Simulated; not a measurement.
Hs+, 107 electrons, occupied as [Rn] 5f14 6d5 7s2. Method: scalar-relativistic Kohn-Sham, exchange-only LDA, spin-polarised, spherical densities, point nucleus; open shells are filled with parallel spins first (spin-orbit coupling, left out, can overturn this in heavy ions); computed with a radial shooting solver on a logarithmic mesh with Libxc functionals. Some entries of the table are withheld. Estimate them.

orbital  occ.  eigenvalue (eV)  <r> (bohr)  r(max) (bohr)
1s down     1        -175038.7     0.01045       0.005750
1s up       1        -175038.7     0.01045       0.005750
2s up       1        -35011.60     0.04389        0.03665
2s down     1        -35011.47     0.04389        0.03665
2p up       3        -26824.55     0.04360        0.03348
2p down     3        -26824.43     0.04360        0.03348
3s up       1        -9282.351      0.1143         0.1056
3s down     1        -9282.294      0.1143         0.1056
3p up       3        -7090.083      0.1232         0.1134
3p down     3        -7090.026      0.1232         0.1134
3d up       5        -5685.436      0.1133        0.09360
3d down     5        -5685.344      0.1133        0.09360
4s up       1        -2595.337      0.2443         0.2341
4s down     1        -2595.225      0.2443         0.2341
4p up       3        -1886.530      0.2722         0.2599
4p down     3        -1886.421      0.2722         0.2599
4d up       5        -1351.861      0.2810         0.2625
4d down     5        -1351.736      0.2810         0.2625
4f up       7        -839.7333      0.2680         0.2218
4f down     7        -839.6168      0.2680         0.2218
5s up       1        -650.5078      0.4857         0.4690
5s down     1        -650.2636      0.4857         0.4690
5p up       3        -417.1490      0.5601         0.5346
5p down     3        -416.9163      0.5601         0.5347
5d up       5        -226.1549      0.6373         0.5905
5d down     5        -225.8810      0.6369         0.5905
6s up       1        -114.7948       1.024         0.9507
6s down     1        -113.4176       1.017         0.9478
6p up       3         -56.6729         (1)          1.163
6p down     3         -54.1362         (2)          1.155
5f up       7         -51.4089      0.8053         0.6707
5f down     7         -50.7256      0.7985         0.6700
7s up       1         -15.9776       2.566          2.259
6d up       5         -14.3097       1.954          1.583
7s down     1         -13.1096       2.703          2.313
6d down     0         -10.9555       2.013          1.565

Answer. 
(1) 6p up <r> (bohr): 1.296
(2) 6p down <r> (bohr): 1.282

Cost: the calculation behind this needed 0.38 s (wall time) on one thread of Arm Neoverse V2. The host was shared, so the time is rough.
